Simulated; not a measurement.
Ra IV, 85 electrons, occupied as [Hg] 6p3 7s2 (not the ground configuration).

All-electron calculation, Dirac Kohn-Sham, PBE, spin-unpolarised, spherical densities, finite nucleus; open shells are shared between the two j in proportion to 2j + 1; Fermi nuclear charge, rms radius 5.7211 fm. Program: a radial shooting solver on a logarithmic mesh with Libxc functionals.

Energy parts (eV):
part                       energy
total                  -681246.37
kinetic                 815155.36
electron-nucleus      -1738687.60
Hartree                 254268.04
exchange-correlation    -11982.17

Orbitals (lengths in bohr, moments of r in powers of bohr):
| orbital | occ. | eigenvalue (eV) | <r^2> | <1/r> |
|---|---|---|---|---|
| 1s1/2 | 2 | -103934.7 | 0.0002965 | 113.4 |
| 2s1/2 | 2 | -19110.82 | 0.004399 | 28.42 |
| 2p1/2 | 2 | -18416.02 | 0.003056 | 28.39 |
| 2p3/2 | 4 | -15341.02 | 0.004227 | 21.65 |
| 3s1/2 | 2 | -4765.318 | 0.02844 | 10.38 |
| 3p1/2 | 2 | -4446.774 | 0.02565 | 10.30 |
| 3p3/2 | 4 | -3746.835 | 0.03185 | 8.524 |
| 3d3/2 | 4 | -3228.959 | 0.02404 | 8.426 |
| 3d5/2 | 6 | -3083.787 | 0.02571 | 8.052 |
| 4s1/2 | 2 | -1194.448 | 0.1335 | 4.439 |
| 4p1/2 | 2 | -1052.365 | 0.1340 | 4.331 |
| 4p3/2 | 4 | -874.1685 | 0.1628 | 3.720 |
| 4d3/2 | 4 | -644.1176 | 0.1646 | 3.534 |
| 4d5/2 | 6 | -611.0061 | 0.1741 | 3.403 |
| 4f5/2 | 6 | -309.9082 | 0.1747 | 3.113 |
| 4f7/2 | 8 | -301.6736 | 0.1798 | 3.063 |
| 5s1/2 | 2 | -274.7668 | 0.5996 | 1.927 |
| 5p1/2 | 2 | -221.8246 | 0.6617 | 1.814 |
| 5p3/2 | 4 | -182.6644 | 0.8074 | 1.591 |
| 5d3/2 | 4 | -105.4514 | 1.076 | 1.359 |
| 5d5/2 | 6 | -99.8354 | 1.142 | 1.312 |
| 6s1/2 | 2 | -65.3020 | 2.901 | 0.8186 |
| 6p1/2 | 1 | -50.1392 | 3.591 | 0.7300 |
| 6p3/2 | 2 | -43.2343 | 4.400 | 0.6491 |
| 6d3/2 | 0 | -24.7640 | 7.744 | 0.4845 |
| 6d5/2 | 0 | -24.0377 | 8.157 | 0.4710 |
| 7s1/2 | 2 | -23.0492 | 12.77 | 0.3782 |
| 7p1/2 | 0 | -18.6324 | 16.19 | 0.3368 |
| 7p3/2 | 0 | -16.9531 | 18.83 | 0.3119 |

The highest occupied level is 7s1/2 at -23.049 eV. The configuration is held as typed, so some empty levels lie below it. The electron density at the nucleus is 4.435e+06 e/bohr^3.

Run on one thread of a shared host, so times are rough (Arm Neoverse N1): 0.26 s of CPU time, 0.26 s wall, 15 iterations on 2297 mesh points.
